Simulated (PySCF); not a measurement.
Identify the compound

The spectra below were simulated for a compound CH₉NO₃SSi₃.

$^{1}$H NMR (500 MHz, computed): δ 5.47 (s, 1H), 5.21 (m, 1H), 5.19 (m, 1H), 4.98 (s, 1H), 1.96 (s, 3H), 0.98 (br s, 2H).

$^{13}$C{$^{1}$H} NMR (computed): δ 10.3.

Non-relativistic, no solvent, one conformer, equivalent nuclei averaged. PBE0/pcSseg-1 with gauge-including orbitals; coordinates at the PBE0-D3(BJ)/def2-SVP level; PySCF 2.14.0 with density-fitted response routines.

Chemical shifts δ = σref − σ; TMS for $^{1}$H and $^{13}$C, all at this level.

**Question.** What is the structure?

**Answer.** 
1. The formula gives 1 degree of unsaturation.
2. Carbon types of the structure: 1 × CH3, leaving 6 H on heteroatoms.
3. δC 10.3: methyl carbon bonded to S.
4. δH 5.47: hydrogen on a silicon bonded to 2 O, S, in a 6-membered ring.
5. δH 5.21, 5.19: hydrogen on a silicon bonded to 2 O, in a 6-membered ring.
6. δH 4.98: hydrogen on a silicon bonded to N, 2 O, in a 6-membered ring.
7. δH 1.96: hydrogen on a methyl carbon bonded to S.
8. δH 0.98: hydrogen on a nitrogen bonded to Si; labile proton, position sensitive to the medium.

Structure: `CS[Si@@H]1O[SiH2]O[Si@@H](N)O1`.

The data come from this structure; uniqueness wasn't tested.

The OH or NH signal is concentration- and solvent-dependent in practice; the value given is the gas-phase one. Shifts are as computed. Against solution values, carbons near 30 ppm lie about +2 ppm off and those near 130 ppm about +5 ppm. Of 1211 compounds with measured shifts, 218 miss one by over three times the rms of a fit or turn the order of signals round; such compounds aren't used in these exercises. Multiplicities follow the n + 1 count of equivalent neighbours, as no J values were calculated; m marks all less simple cases, F and P coupling included.

Time and hardware: the PBE0/pcSseg-1 NMR shielding run behind this (18 atoms in its input) took 79 s (wall time) on one thread (processor not recorded).
